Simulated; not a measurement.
Gas-phase electronic energies from the program, PBE0-D4/def2-TZVP geometries. CBS: MP2 limit from def2 TZ/QZ plus the TZ coupled-cluster correction, frozen cores. DFT in def2-TZVPP. B3LYP here is the variant with VWN-RPA as its local correlation; programs differ in this. Each species was taken in one conformer, which may not be the lowest. Close contacts that the SMILES don't draw, and that count in the energies: S···B 2.11 Å in `BCS[SiH](F)Cl`.

Consider the ligand exchange at a B–C bond: `BCS[SiH](F)Cl` + `CC(O)[SiH3]` → `BOC(C)[SiH3]` + `CS[SiH](F)Cl`.

| level | ΔE (kcal/mol) | difference from CCSD(T)/CBS |
| --- | --- | --- |
| PBE-D4 | -26.6 | 3.2 |
| r2SCAN-D4 | -28.7 | 1.1 |
| ωB97M-V | -29.8 | 0.0 |
| B2PLYP | -32.6 | -2.8 |
| PBE | -27.4 | 2.4 |
| r2SCAN | -28.8 | 1.0 |
| PBE0 | -28.1 | 1.7 |
| B3LYP | -34.0 | -4.2 |
| MP2/def2-TZVPP | -28.7 | 1.1 |
| SCS-MP2/def2-TZVPP | -31.4 | -1.6 |
| CCSD(T)/def2-TZVPP | -30.3 | -0.5 |
| HF/def2-QZVPP | -40.8 | -11.0 |
| SCS-MP2/def2-QZVPP | -31.4 | -1.6 |
| HF/CBS(def2) | -40.8 | -11.0 |
| MP2/CBS(def2) | -28.3 | 1.5 |
| CCSD/CBS(def2) | -31.4 | -1.6 |
| CCSD(T)/CBS | -29.8 | 0 |

Largest T1 diagnostic among the species: 0.013.

The D4 term adds +1.3 kcal/mol with B3LYP and +0.6 kcal/mol with PBE0; it sums over pairs of atoms, weighted by their polarisabilities, and B3LYP, whose exchange is more repulsive, gets the larger term. In def2-TZVPP, CCSD(T) changes the Hartree–Fock value by +10.3 kcal/mol (the triples alone add +1.6 kcal/mol) and MP2 changes it by +11.9 kcal/mol.

CCSD(T)/CBS has its own doubt, a few kJ/mol and more with outer-core shells, so smaller differences from it don't rank the levels.

Wall times of runs on species here (9 to 14 atoms): PBE-D4/def2-TZVPP single point (4 runs), 2.4 to 4.1 s each; r2SCAN-D4/def2-TZVPP single point (4 runs), 3.6 to 8.5 s each; B97M-V/def2-TZVPP single point (3 runs), 7 to 16 s each; MP2/def2-QZVPP single point (4 runs), 19 to 35 s each; PBE0-D4/def2-TZVP relaxation (4 runs), 17 to 48 s each; CCSD(T)/def2-TZVPP single point (4 runs), 63 s to 6.4 min each. They ran on 4 threads of various Arm Neoverse and Intel Xeon processors. The hosts were shared, and the program was a development build.
